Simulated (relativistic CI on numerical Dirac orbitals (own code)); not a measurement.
## Fl VIII: q coefficients and field-shift factors

Computed by Dirac-Coulomb-Breit CI, orbitals from a KLI potential per configuration, derivatives by finite differences, unscaled Slater integrals, QED left out (own radial code, finite nucleus).

Configuration list (outside the closed core [Rn] 5f14): 6d5.7s2, 6d7, 6d6.7s, 6d5.7s.7p, 6d3.7s2.7p2, 6d4.7s2.8s. Levels of other configurations are missing.

With x = (α/α₀)² − 1 an excitation energy changes as ω = ω₀ + qx; K = 2q/ω₀ is the relative enhancement. Terms are leading LS components, so labels can repeat. The field-shift factor is F = δν/δ⟨r²⟩ for the transition from the lowest level.

Lowest level 6d7 4F_9/2.

```
        Level  ω₀ (cm⁻¹)  q (cm⁻¹)       K  F (GHz/fm²)
   6d7 2P_3/2    10985.7    -14790   -2.69          110
   6d7 2D_5/2    17395.3    -10320   -1.19          109
   6d7 4F_7/2    34069.8     25630     1.5         92.1
   6d7 4P_3/2    41784.3     10720   0.513          210
   6d7 4P_5/2    42154.2    -10120   -0.48          364
   6d7 2G_9/2    43585.6     18340   0.842          127
   6d7 4P_1/2    46946.8     12530   0.534          195
  6d7 2H_11/2    53504.7     27690    1.03         67.3
   6d7 2G_7/2    54523.1     -5415  -0.199          324
   6d7 2F_5/2    60495.9     -3135  -0.104          296
6d6.7s 6D_9/2    63868.4   -301900   -9.45         2420
   6d7 2D_3/2    74431.7     -8743  -0.235          441
   6d7 4F_5/2    75733.7    -84400   -2.23          980
6d6.7s 6D_5/2    79253.1   -151000   -3.81         1510
   6d7 2P_3/2    79529.8    -60600   -1.52          872
6d6.7s 6D_7/2    81305.4   -276800   -6.81         2280
   6d7 2P_1/2    84232.3    -23840  -0.566          662
   6d7 2H_9/2    87944.9     43920   0.999          229
6d6.7s 6D_3/2    89366.3   -190900   -4.27         1720
   6d7 2F_7/2    89546.0      8779   0.196          465
6d6.7s 6D_1/2    92143.3   -247800   -5.38         2190
6d6.7s 6D_7/2    96568.9   -277400   -5.74         2430
6d6.7s 6D_9/2   102153.5   -287400   -5.63         2510
```

At this charge configurations can still be misplaced by up to about 7 % of their energy. Terms inside the open d or f shell come out 10 to 20 % too wide with unscaled integrals. Levels and lines within the n = 5 or 6 shells can be off by up to 10 % or somewhat more, and those that change n by about 2 %, since core polarisation is missing.
